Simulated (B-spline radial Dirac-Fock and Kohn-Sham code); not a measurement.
**Electron momentum distribution of Bk²⁺: Compton profiles**

System: Bk²⁺, configuration 1s2 2s2 2p6 3s2 3p6 3d10 4s2 4p6 4d10 4f14 5s2 5p6 5d10 5f9 6s2 6p6.

These are calculated numbers from a radial B-spline solver; the model is the impulse approximation on Dirac-Fock orbitals of the configuration average with a finite nucleus. pz is in atomic units of momentum; subshell profiles are per electron, for a selection of subshells; open shells are spread over both j values by their weights.

```
 pz   J total   J 2s1/2   J 3s1/2   J 3d3/2   J 6p3/2
0.8     8.719    0.0246    0.0534    0.0227     0.302
  1     8.084    0.0245    0.0532    0.0227     0.225
1.2     7.470    0.0245    0.0528    0.0227     0.152
1.4     6.935    0.0245    0.0524    0.0227    0.0952
1.6     6.491    0.0244    0.0520    0.0227    0.0568
1.8     6.121    0.0244    0.0515    0.0227    0.0345
  2     5.799    0.0243    0.0509    0.0227    0.0235
2.5     5.074    0.0242    0.0493    0.0227    0.0177
  3     4.374    0.0240    0.0474    0.0227    0.0170
  4     3.201    0.0236    0.0430    0.0227   0.00862
  5     2.497    0.0231    0.0379    0.0227   0.00294
  7     1.828    0.0217    0.0272    0.0225   0.00173
 10     1.170    0.0191    0.0142    0.0215  0.000622
 15    0.5856    0.0141   0.00501    0.0174  0.000186
 20    0.3371   0.00935   0.00412    0.0117  0.000108
 30    0.1376   0.00325   0.00272   0.00382  1.43e-05
 40   0.06699   0.00107  0.000863   0.00109  1.24e-05
 60   0.02227  0.000577  0.000133  0.000106  4.61e-06
100  0.005450  0.000370  9.35e-05  3.01e-06    < 1e-6
```

Q: What is the peak value J(0), and which subshell contributes most to it?

A: J(0) = 9.966. The 6p3/2 subshell gives the largest part, 17 %.

Mean momentum ⟨p⟩ by subshell (a.u.): 1s1/2 124, 2s1/2 43.9, 2p1/2 56.7, 2p3/2 44.0, 3s1/2 21.5, 3p1/2 25.6, 3p3/2 21.8, 3d3/2 26.2, 3d5/2 25.1, 4s1/2 11.6, 4p1/2 13.0, 4p3/2 11.5, 4d3/2 13.0, 4d5/2 12.5, 4f5/2 13.8, 4f7/2 13.6, 5s1/2 5.89, 5p1/2 6.35, 5p3/2 5.61, 5d3/2 5.73, 5d5/2 5.51, 5f5/2 4.35, 5f7/2 4.21, 6s1/2 2.44, 6p1/2 2.48, 6p3/2 2.05.
